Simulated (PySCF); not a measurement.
The numbers below are computed, except where a source is named.
**CH5FGeNO**

The system: CH5FGeNO, a small molecule (built as: C site whose three back bonds go to OGeH3, F, H; end group NH); neutral, doublet. The structure, one conformer, was relaxed in the gas phase by PBE0-D3(BJ)/def2-SVP. No frequency run checks that it is a minimum.

SMILES: [NH]C(F)[O][GeH3]

```xyz
10

C     1.042   -0.163   -0.664
O     0.046    0.756   -0.467
Ge   -1.453    0.283    0.440
F     0.490   -1.405   -0.859
N     1.929   -0.238    0.439
H     1.596    0.092   -1.594
H    -2.049    1.649    0.798
H    -1.063   -0.524    1.686
H    -2.374   -0.508   -0.498
H     2.282    0.722    0.559
```
Atoms count from 1 in this order.

EPR values by unrestricted B3LYP, IGLO-III on C F N O, def2-TZVP-core on Ge, pcH-1 on H (-core: s and p functions uncontracted, three tight s functions added).

**Question.** Predict g and the largest hyperfine couplings. Where does the spin sit?

**Answer.** g = 2.0022, 2.0037, 2.0081. The spin sits on N5 (102 %, bonded to 1 C + 1 H) by Mulliken populations.
| atom | isotope | isotropic (MHz) | dipolar, principal values (MHz) |
| --- | --- | --- | --- |
| N5 | 14N | 29.9 | -43.7, -42.7, 86.4 |
| H10 | 1H | -60.3 | -51.8, -9.1, 60.8 |
| H6 | 1H | 96.1 | -7.7, -3.0, 10.7 |
| O2 | 17O | -29.1 | -17.5, 8.4, 9.1 |
| C1 | 13C | -26.1 | -3.2, -2.7, 5.9 |
| F4 | 19F | -9.5 | -11.6, -5.9, 17.5 |

**Question.** How do the isotropic couplings move with BHandHLYP?

**Answer.** N5 29.9 to 40.8 MHz, H10 -60.3 to -70.4 MHz, H6 96.1 to 92.7 MHz, O2 -29.1 to -28.7 MHz.

Hyperfine couplings lack scalar relativity, which matters from Cu on.

The 2 runs behind this took 4.3 min in all, one thread each of Arm Neoverse V1 on a shared host, launched as `OMP_NUM_THREADS=1 python cluster_run.py task.json out`.
